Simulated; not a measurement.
# Cost against result

Saddle point of C$_{2}$H$_{8}$OSi, closed shell (C₂H₈OSi (CO[SiH2]C) → CH₄Si ([CH3][SiH]) + CH₄O ([CH3][OH]) (still joined by a long Si–O bond); bonds formed: O2–H4; bonds broken: Si1–H4; bonds weakened to dative contacts: Si1–O2), PBE0-D4/def2-TZVP structure:

```
12
angstrom
Si -0.9137 0.5251 0.3106
O 0.2730 -0.9382 0.4474
C 1.5328 -0.7030 1.0583
H -0.6863 -0.8216 1.2243
H 0.0502 1.6716 0.4594
C -1.3874 0.5360 -1.5058
H 2.1474 -0.0973 0.3868
H 1.4170 -0.1642 2.0055
H 2.0201 -1.6609 1.2472
H -2.0095 -0.3216 -1.7657
H -1.9520 1.4452 -1.7342
H -0.4916 0.5288 -2.1339
```

Barriers are electronic and count from the start structure reached by relaxing down the imaginary mode.

Computed with an electronic-structure code (basis: as named in each row); correlated methods freeze the cores. B3LYP uses VWN-RPA correlation. Extrapolation: Hartree–Fock as exp(−7.88 √X), correlation as X^−2.97.

Times are rough, for one single point on 4 threads of a shared host (Arm Neoverse V1).

The estimate by CCSD(T) at an estimated basis limit (MP2 extrapolated from triple and quadruple zeta, plus CCSD(T) − MP2 in triple zeta) is 3.494 eV.

```tsv
method	basis	time (s)	barrier (eV)	method less estimate
HF	STO-3G	under 1	4.671	1.177
PBE-D4	STO-3G	under 1	2.911	-0.583
SPW92	def2-SVP	under 1	2.739	-0.754
B3LYP-D4	6-31G	under 1	2.713	-0.781
PBE-D4	def2-SVP	under 1	2.873	-0.621
PBE0-D4	def2-SVP	under 1	3.207	-0.287
SPW92	def2-TZVPP	1	2.875	-0.619
PBE-D4	def2-TZVPP	2	3.000	-0.494
BLYP-D4	def2-TZVPP	2	3.137	-0.357
B3LYP-D4	def2-TZVPP	2	3.399	-0.094
BHLYP-D4	def2-TZVPP	2	3.780	0.286
PBE0-D4	def2-TZVPP	2	3.331	-0.162
CAM-B3LYP-D4	def2-TZVPP	2	3.537	0.044
wB97M-V	def2-SVP	3	3.314	-0.180
r2SCAN-D4	def2-TZVPP	3	3.295	-0.199
CCSD(T)	def2-SVP	4	3.411	-0.083
r2SCAN0-D4	def2-TZVPP	4	3.513	0.020
B2PLYP	def2-TZVPP	5	3.470	-0.024
RPA on PBE	def2-TZVPP	5	3.388	-0.105
PBE-QIDH	def2-TZVPP	5	3.558	0.064
wB97X-V	def2-TZVPP	6	3.557	0.063
wB97M-V	def2-TZVPP	7	3.451	-0.043
B97M-V	def2-TZVPP	8	3.380	-0.113
MP2	def2-QZVPP	22	3.512	0.018
CCSD(T)	def2-TZVPP	110	3.486	-0.007
```

All methods are single points on the PBE0-D4 structures.

No T1 diagnostic of these runs exceeds 0.014. The restricted Hartree–Fock reference is unstable towards an unrestricted one at one or more of these structures.

Losses and insertions of silylenes and their heavier kin drive the gas-phase chemistry of silicon and germanium vapour deposition.

Labels in which every atom is bracketed show which atoms are joined, not bond orders.
